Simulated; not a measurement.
The numbers below are computed, except where a source is named.
Species: Ce4+. Configuration: [Xe].

Level of theory: scalar-relativistic Kohn-Sham, r2SCAN, spin-polarised, spherical densities, finite nucleus; meta-GGA in the generalised Kohn-Sham scheme; Fermi nuclear charge, rms radius 4.8771 fm (a radial shooting solver on a logarithmic mesh with Libxc functionals).

Energy parts (eV):
total: -241049.93
kinetic: 255493.04
electron-nucleus: -581491.27
Hartree: 90618.09
exchange-correlation: -5669.78

Orbitals (lengths in bohr, moments of r in powers of bohr):
1s: occ. 2; eigenvalue (eV) -40377.18; <r^4> 1.778e-06; <1/r> 63.33
2s: occ. 2; eigenvalue (eV) -6522.058; <r^4> 0.0002933; <1/r> 14.61
2p: occ. 6; eigenvalue (eV) -5842.505; <r^4> 0.0002150; <1/r> 13.83
3s: occ. 2; eigenvalue (eV) -1447.995; <r^4> 0.01184; <1/r> 5.316
3p: occ. 6; eigenvalue (eV) -1230.646; <r^4> 0.01240; <1/r> 5.027
3d: occ. 10; eigenvalue (eV) -922.1205; <r^4> 0.01035; <1/r> 4.759
4s: occ. 2; eigenvalue (eV) -331.3507; <r^4> 0.3002; <1/r> 2.214
4p: occ. 6; eigenvalue (eV) -259.6817; <r^4> 0.3909; <1/r> 2.046
4d: occ. 10; eigenvalue (eV) -156.0787; <r^4> 0.6391; <1/r> 1.793
5s: occ. 2; eigenvalue (eV) -79.8817; <r^4> 8.271; <1/r> 0.9019
5p: occ. 6; eigenvalue (eV) -60.6156; <r^4> 13.21; <1/r> 0.7958

The highest occupied level is 5p at -60.616 eV. The density falls to 0.001 e/bohr^3 at r = 3.29 bohr.

The run behind this needed 0.15 s of wall time on one thread (processor not recorded).
